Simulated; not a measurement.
Reactions of `[CH3][Nb]([F])([F])=[S]`.

Computed with an electronic-structure code on PBE0-D4/def2-TZVP structures; ΔE is electronic, products minus reactants. CBS: MP2 limit from def2 TZ/QZ plus the TZ coupled-cluster correction, frozen cores. This one scheme is used for every species. DFT in def2-TZVPP. def2 core potentials past Kr. For Nb outer-core shells are correlated without core-valence functions, which leaves a few kJ/mol of doubt a bond. One conformer a species, not always the lowest.

```json
{"reaction": "`[CH3][Nb]([F])([F])=[S]` + H₂O → `[CH3][Nb]([OH])([F])=[S]` + H–F", "B2PLYP (kcal/mol)": "6.4", "revPBE-D4 (kcal/mol)": "6.7", "PBE-D4 (kcal/mol)": "6.8", "CCSD(T)/CBS(def2) (kcal/mol)": "5.1"}
{"reaction": "`[CH3][Nb]([F])([F])=[S]` + H–F → `[F][Nb]([F])([F])=[S]` + CH₄", "B2PLYP (kcal/mol)": "-43.6", "revPBE-D4 (kcal/mol)": "-42.5", "PBE-D4 (kcal/mol)": "-42.6", "CCSD(T)/CBS(def2) (kcal/mol)": "-38.7"}
{"reaction": "`[CH3][Nb]([F])([F])=[S]` + HCl → `[CH3][Nb]([F])(=[S])[Cl]` + H–F", "B2PLYP (kcal/mol)": "1.5", "revPBE-D4 (kcal/mol)": "2.3", "PBE-D4 (kcal/mol)": "2.4", "CCSD(T)/CBS(def2) (kcal/mol)": "-0.5"}
{"reaction": "`[CH3][Nb]([F])([F])=[S]` + HCl → `[F][Nb]([F])(=[S])[Cl]` + CH₄", "B2PLYP (kcal/mol)": "-41.9", "revPBE-D4 (kcal/mol)": "-40.2", "PBE-D4 (kcal/mol)": "-40.2", "CCSD(T)/CBS(def2) (kcal/mol)": "-39.0"}
{"reaction": "`[CH3][Nb]([F])([F])=[S]` + NH₃ → `[NH2][Nb]([F])([F])=[S]` + CH₄", "B2PLYP (kcal/mol)": "-27.2", "revPBE-D4 (kcal/mol)": "-26.3", "PBE-D4 (kcal/mol)": "-26.1", "CCSD(T)/CBS(def2) (kcal/mol)": "-25.4"}
```

Largest T1 diagnostic: 0.023, for `[F][Nb]([F])([F])=[S]`.

Wall times of runs on species here (2 to 9 atoms): revPBE-D4/def2-TZVPP single point (11 runs), 0.15 to 3 s each; PBE0-D4/def2-TZVPP single point (11 runs), 0.15 to 4.4 s each; PBE0-D4/def2-TZVP relaxation (11 runs), 0.65 to 32 s each; CCSD(T)/def2-TZVPP single point (11 runs), 0.25 s to 4.5 min each. They ran on 2 to 4 threads of AMD EPYC 7R13 or Arm Neoverse V1 (where recorded). Some hosts were shared, and the program was a development build.
